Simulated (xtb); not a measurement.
As15In15H36 rod of 6 cages (charge 0, multiplicity 1), GFN2-xTB run with xtb 6.7.1. The run did not converge; its last values are not results.

```
xtb start.xyz --ohess tight --gfn 2 --chrg 0 --uhf 0 --iterations 400

# start.xyz
66

In    -0.753500     2.276500    -0.737400
As    -2.268500     0.761500     0.777600
As     0.761500     0.761500    -2.252400
As     0.761500     3.791500     0.777600
In    -3.783500    -0.753500    -0.737400
In    -0.753500    -0.753500    -3.767400
In    -0.753500    -0.753500     2.292600
In     2.276500    -0.753500    -0.737400
In     2.276500     2.276500    -3.767400
In     2.276500     2.276500     2.292600
In     2.276500     5.306500    -0.737400
As    -2.268500    -2.268500    -2.252400
As     0.761500    -2.268500     0.777600
As     0.761500     0.761500     3.807600
As     3.791500     0.761500     0.777600
As     3.791500     3.791500    -2.252400
In    -0.753500    -3.783500    -0.737400
In     5.306500     2.276500    -0.737400
As    -5.298500    -2.268500     0.777600
As    -2.268500    -2.268500     3.807600
As     3.791500     3.791500     3.807600
As     3.791500     6.821500     0.777600
In    -3.783500    -3.783500    -3.767400
In    -3.783500    -3.783500     2.292600
In     5.306500     5.306500     2.292600
As    -2.268500    -5.298500     0.777600
As     6.821500     3.791500     0.777600
In    -6.813500    -3.783500    -0.737400
As    -5.298500    -5.298500    -2.252400
In    -3.783500    -6.813500    -0.737400
H     -1.775400     3.298400    -1.759300
H     -3.157600     1.650600     1.666700
H     -0.127600     4.680600     1.666700
H     -4.805400     0.268400    -1.759300
H      0.268400    -1.775400    -4.789300
H     -1.775400     0.268400    -4.789300
H      3.298400    -1.775400    -1.759300
H      3.298400     1.254600    -4.789300
H      1.254600     3.298400    -4.789300
H      1.254600     6.328400    -1.759300
H      1.650600    -3.157600     1.666700
H     -0.127600     1.650600     4.696700
H      1.650600    -0.127600     4.696700
H      4.680600    -0.127600     1.666700
H      4.680600     4.680600    -3.141500
H      0.268400    -4.805400    -1.759300
H      6.328400     1.254600    -1.759300
H     -6.187600    -1.379400     1.666700
H     -3.157600    -1.379400     4.696700
H     -1.379400    -3.157600     4.696700
H      2.902400     4.680600     4.696700
H      4.680600     2.902400     4.696700
H      2.902400     7.710600     1.666700
H      4.680600     7.710600    -0.111500
H     -2.761600    -4.805400    -4.789300
H     -4.805400    -2.761600    -4.789300
H     -4.805400    -4.805400     3.314500
H      6.328400     6.328400     3.314500
H     -1.379400    -6.187600     1.666700
H      7.710600     2.902400     1.666700
H      7.710600     4.680600    -0.111500
H     -7.835400    -2.761600    -1.759300
H     -7.835400    -4.805400     0.284500
H     -6.187600    -6.187600    -3.141500
H     -2.761600    -7.835400    -1.759300
H     -4.805400    -7.835400     0.284500
```

The last lines of the output:

```
        77        1.9947           -0.8208812             -22.3373
        78        1.2758           -0.8157761             -22.1984 (HOMO)
        79        0.6907           -0.8146305             -22.1672 (LUMO)
        80        0.0395           -0.8115275             -22.0828
        81        0.0000           -0.8016794             -21.8148
        82                         -0.7882344             -21.4489
        83                         -0.7799320             -21.2230
       ...                                ...                  ...
       306                         23.6504127             643.5605
      -------------------------------------------------------------
                  HL-Gap            0.0011456 Eh            0.0312 eV
             Fermi-level           -0.8152382 Eh          -22.1838 eV


         :::::::::::::::::::::::::::::::::::::::::::::::::::::
         ::                     SUMMARY                     ::
         :::::::::::::::::::::::::::::::::::::::::::::::::::::
         :: total energy            -322.281207189371 Eh    ::
         :: gradient norm             74.119559114524 Eh/a0 ::
         :: HOMO-LUMO gap              0.031172124544 eV    ::
         ::.................................................::
         :: SCC energy              -322.468461672040 Eh    ::
         :: -> isotropic ES         -345.483372031303 Eh    ::
         :: -> anisotropic ES        -12.282222895391 Eh    ::
         :: -> anisotropic XC          8.211301854603 Eh    ::
         :: -> dispersion             -0.937609656255 Eh    ::
         :: repulsion energy           0.187254482669 Eh    ::
         :: add. restraining           0.000000000000 Eh    ::
         :: total charge              -0.000000000014 e     ::
         :::::::::::::::::::::::::::::::::::::::::::::::::::::

last geometry written to: xtblast.xyz

########################################################################
[ERROR] Program stopped due to fatal error
-7- Geometry optimization failed
-6- xtb_geoopt: Trying to recover from failed geometry optimization
-5- xtb_geoopt: Geometry optimization did not converge
-4- optimizer_ancopt: Could not relax/optimize structure
-3- optimizer_relax: SCF not converged, aborting...
-2- xtb_calculator_singlepoint: Electronic structure method terminated
-1- scf: Self consistent charge iterator did not converge
########################################################################
```
